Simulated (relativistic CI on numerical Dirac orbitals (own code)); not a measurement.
# Slater and spin-orbit integrals, Rn62+

Calculated at this level of theory: Dirac-Coulomb-Breit CI, orbitals from a KLI potential per configuration, model QED (radiative potential, 1s self-energy scaled to tabulated hydrogen-like ionisation energies), unscaled Slater integrals (own radial code, finite nucleus).

Slater integrals F^k, G^k are unscaled and averaged over j, outside the closed core [Ne]; ζ comes from projecting the Hamiltonian with its Breit term on Σ l·s of the shell.

- 3s2 3p6 3d6: F^2(3d,3d) = 720810, F^4(3d,3d) = 465650, ζ(3d) = 464530 cm⁻¹; <r>(3d) = 0.1417, <r^2>(3d) = 0.02327 (bohr units).
- 3s2 3p5 3d7: ζ(3p) = 3.6455e+06, F^2(3d,3d) = 720000, F^4(3d,3d) = 465100, F^2(3p,3d) = 624770, G^1(3p,3d) = 664020, G^3(3p,3d) = 442910, ζ(3d) = 461590 cm⁻¹; <r>(3p) = 0.157, <r^2>(3p) = 0.02869, <r>(3d) = 0.1419, <r^2>(3d) = 0.02332 (bohr units).
- 3s2 3p4 3d8: F^2(3p,3p) = 616910, ζ(3p) = 3.6442e+06, F^2(3d,3d) = 719180, F^4(3d,3d) = 464540, F^2(3p,3d) = 624400, G^1(3p,3d) = 664060, G^3(3p,3d) = 442810, ζ(3d) = 458670 cm⁻¹; <r>(3p) = 0.1571, <r^2>(3p) = 0.02872, <r>(3d) = 0.142, <r^2>(3d) = 0.02336 (bohr units).

**Question.** Give the Racah parameters of the d shell in 3s2 3p6 3d6.

**Answer.** B = F²/49 − 5F⁴/441 = 9431 cm⁻¹ and C = 35F⁴/441 = 36956 cm⁻¹.

Averages of the first 10 configurations, taken without configuration mixing, which lowers the lowest level and can move excited configurations by several eV; other configurations of the list can lie among them:

| Configuration | Parity | States | Average energy above the lowest level (eV) |
| --- | --- | --- | --- |
| 3s2 3p6 3d6 | even | 210 | 242.7 |
| 3s2 3p5 3d7 | odd | 720 | 976.4 |
| 3s2 3p4 3d8 | even | 675 | 1720.1 |
| 3s 3p6 3d7 | even | 240 | 1726.7 |
| 3p6 3d8 | even | 45 | 3224.2 |
| 3s 3p5 3d8 | odd | 540 | 2458.3 |
| 3s2 3p6 3d5 4s | even | 504 | 2852.1 |
| 3s2 3p6 3d5 4p | odd | 1512 | 3138.6 |
| 3s2 3p4 3d7 4s | even | 3600 | 4306.2 |
| 3s2 3p6 3d5 4d | even | 2520 | 3423.4 |

The calculation behind this took 1.8 s on one thread (processor not recorded).
